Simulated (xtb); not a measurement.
CH₃BO, charge -1, doublet, at a GFN2-xTB geometry (a state made from the parent by changing its charge; the spin is typed, not shown lowest). Base run: GFN2-xTB (xtb).

Input for xtb:
```
$ xtb mol.xyz --gfn 2 --chrg -1 --uhf 1 --json

# file mol.xyz
6

B     -1.23168269    -0.14355173    -0.44830487
H     -1.75682116    -0.54712582     0.58014082
H     -1.61456931     0.98335581    -0.71417730
H     -1.47745118    -0.89102625    -1.38148987
O      1.10898769     0.14207530     0.67742759
C      0.35589228     0.00599207    -0.27706167
```

Variants of this job, named by their change:

```csv
change,ΔE vs base (kJ/mol),G_solv (kcal/mol),SCF cycles
base,0.00,-,12
acc = 30,0.00,-,9
alpb = thf,-238.8,-57.75,12
etemp = 3000,-10.15,-,12
gbsa = chcl3,-226.5,-54.19,12
alpb = hexane,-147.5,-35.33,13
file = coord,0.00,-,12
```

ALPB and GBSA are two models with their own fitted parameters for each solvent, which aren't always the measured dielectric constant.
